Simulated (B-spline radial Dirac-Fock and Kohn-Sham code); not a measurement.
Sg 4d3/2: cross section and angular parameters

System: the free seaborgium atom, 1s2 2s2 2p6 3s2 3p6 3d10 4s2 4p6 4d10 4f14 5s2 5p6 5d10 5f14 6s2 6p6 6d4 7s2 (predicted ground configuration); threshold 1330.6 eV (orbital energy of the model). The computed values come from an atomic code on a B-spline grid: Dirac-Hartree-Slater photoionisation with a Latter tail; cross sections with all multipoles, angular parameters from the dipole term and its interference with E2.

Input of the calculation (task.json; shells as n, l, electrons):

```json
{"items": [{
  "Z": 106,
  "q": 0,
  "cfg": [[1, 0, 2], [2, 0, 2], [2, 1, 6], [3, 0, 2], [3, 1, 6], [3, 2, 10], [4, 0, 2], [4, 1, 6], [4, 2, 10], [4, 3, 14], [5, 0, 2], [5, 1, 6], [5, 2, 10], [5, 3, 14], [6, 0, 2], [6, 1, 6], [6, 2, 4], [7, 0, 2]],
  "A": 269,
  "rrms": 5.9666,
  "do": "xps",
  "hv": [52.2, 59.3, 60, 79.4, 90.9, 168.0, 200, 217.0, 363.0, 371.0, 527.0, 539.0, 600, 800, 840.0, 893.0, 1460.0, 1770.0, 1950.0, 2530.0, 2770.0, 2984.4, 4000, 4150.0, 6000, 10300.0, 11000.0, 12700.0, 15000]
}]}
```

Run with: `python xray2_run.py task.json out`

```
hν (eV)  σ (kb)       β       γ       δ
   1460     172  -0.217   0.068  -0.013
   1770     149   0.030   0.062   0.212
   1950       ?       ?       ?       ?
   2530    95.3   0.671   0.135   0.035
   2770    82.7   0.785   0.080   0.020
 2984.4    73.1   0.868   0.035   0.013
   4000    42.3   1.116  -0.076   0.019
   4150    39.2   1.141  -0.079   0.021
   6000    17.5   1.323   0.047   0.057
  10300    4.47   1.436   0.702   0.114
  11000    3.74   1.440   0.811   0.121
  12700    2.51   1.444   1.070   0.136
  15000    1.55   1.438   1.398   0.155
```

Q: Give the values at 1950 eV.

A: σ = 135 kb, β = 0.237, γ = 0.163, δ = 0.145.
